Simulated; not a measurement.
The numbers below are computed, except where a source is named.
The curium anion Cm- inside a hard spherical wall (all orbitals vanish at R), configuration held at [Rn] 5f7 6d2 7s2 and not refilled when levels cross. Code: a radial shooting solver on a logarithmic mesh with Libxc functionals. Model: scalar-relativistic Kohn-Sham, r2SCAN, spin-polarised, spherical densities, finite nucleus; open shells are filled with parallel spins first (spin-orbit coupling, left out, can overturn this in heavy ions); meta-GGA in the generalised Kohn-Sham scheme; Fermi nuclear charge, rms radius 5.8153 fm. Eigenvalues in eV for spin up, with the zero of energy where the potential of the charges vanishes at infinity; a dash marks a level that is unbound or too diffuse for the functional's potential to be trusted. A positive occupied level is held by the wall or, in an anion where self-interaction has pushed it up, behind a barrier. The pressure on the wall is -dE/dV.

R (bohr)  E (hartree)  kinetic (hartree)    e(6p)   e(5f)   e(7s)  e(7p, empty)   e(6d)  e(7d, empty)  pressure (GPa)
20        -31203.2688          37341.219  -23.070  -3.662  -0.875             -   1.802             -         0.00215
7         -31203.1559          37341.666  -19.178   0.305   2.095         6.650   5.172        14.716            3.74
6         -31203.0352          37342.112  -17.431   2.137   4.001         9.827   6.914        20.818            11.7
5         -31202.7366          37343.201  -14.710   5.106   8.011        16.346  10.021        32.010            44.4
4         -31201.8224          37346.719   -9.612  10.957  18.317        32.070  16.738        55.728             239
3         -31197.8042          37362.498    4.598  26.809  54.039        80.400  36.921        119.34            2200
2         -31168.6118          37464.878   74.750  85.728  232.23        292.26  134.31        366.35           44400
1.5       -31084.3353          37734.549   247.20  189.75  599.34        701.83  347.60        809.26          343000

Run times: 8 timed runs behind this took 0.36 to 0.98 s of wall time each (median 0.43 s), on one thread (processor not recorded).
